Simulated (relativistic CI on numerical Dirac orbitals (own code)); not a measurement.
**Sensitivity of the levels of Md XXXVII to α and to the nuclear radius**

Calculated at this level of theory: Dirac-Coulomb-Breit CI, orbitals from a KLI potential per configuration, derivatives by finite differences, unscaled Slater integrals, QED left out (own radial code, finite nucleus).

CI space (outside the closed core [Kr] 4d10 4f14): 5s²5p³, 5s5p⁴, 5s²5p²5d, 5p⁵, 5s²5p5d², 5s5p³5d, 5s²5p²5f, 5s5p³5f. Levels of other configurations are missing.

With x = (α/α₀)² − 1 an excitation energy changes as ω = ω₀ + qx; K = 2q/ω₀ is the relative enhancement. Terms are leading LS components, so labels can repeat. The field-shift factor is F = δν/δ⟨r²⟩ for the transition from the lowest level.

Lowest level 5s²5p³ ²P°3/2.

```tsv
Level	ω₀ (cm⁻¹)	q (cm⁻¹)	F (GHz/fm²)
5s²5p³ ⁴S°3/2	1016229	1.618e+06	-1480
5s²5p³ ²D°5/2	1048600	1.613e+06	-1480
5s²5p²5d ²D3/2	1082983	58610	76.3
5s²5p³ ²P°1/2	1091911	1.616e+06	-1480
5s²5p²5d ²D5/2	1313984	272200	20.2
5s5p⁴ ⁴P5/2	1737088	1.795e+06	-9300
5s5p⁴ ²S1/2	1834378	1.809e+06	-9230
5s5p⁴ ²P3/2	1845132	1.792e+06	-8910
5s²5p²5d ⁴F5/2	2096624	1.675e+06	-1390
5s²5p²5d ⁴D1/2	2100894	1.679e+06	-1410
5s²5p²5d ⁴F3/2	2101749	1.682e+06	-1500
5s²5p³ ²P°3/2	2114173	3.234e+06	-3010
5s²5p²5d ²G7/2	2130162	1.675e+06	-1370
5s²5p²5d ²D5/2	2218755	1.656e+06	-1430
5s²5p²5d ²D3/2	2228513	1.66e+06	-1810
5s²5p²5d ²P1/2	2235949	1.662e+06	-1610
5s²5p²5d ⁴D7/2	2279550	1.867e+06	-1340
5s²5p²5d ²G9/2	2315600	1.861e+06	-1340
5s²5p²5d ²P3/2	2324387	1.905e+06	-1620
5s²5p²5d ²F5/2	2334833	1.893e+06	-1530
5s²5p²5d ²D5/2	2411352	1.861e+06	-1500
5s²5p²5d ²F7/2	2412025	1.873e+06	-1350
5s²5p²5d ²D3/2	2425893	1.875e+06	-1410
```

At this charge energies of transitions that change n are usually good to better than 1 %, and those within a shell (Δn = 0) to a few per cent.

Problem. Which transition from the lowest level has the largest |K|?

Solution. 5s²5p³ ⁴S°3/2 at 1016229 cm⁻¹, K = 3.18.
